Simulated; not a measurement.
The gradient vanishes at this geometry of [H3O4Si]−.

```xyz
8

O     -1.3189     0.8026     0.5747
Si    -0.0718     0.0435     0.0311
O     -0.3979    -1.1284    -1.1341
O      1.0891     1.0122    -0.7116
O      0.8140    -0.8004     1.1889
H     -1.2786    -0.9505    -1.4688
H      0.9149     1.9145    -0.4383
H      0.2490    -0.8938     1.9578
```
Charge -1, spin multiplicity 1.

**Question.** A frequency calculation with PBE0/def2-TZVPD, restricted follows. What does it show?

**Answer.** Minimum. Vibrational wavenumbers (cm⁻¹): 130, 131, 148, 310, 310, 354 (the lowest ones).
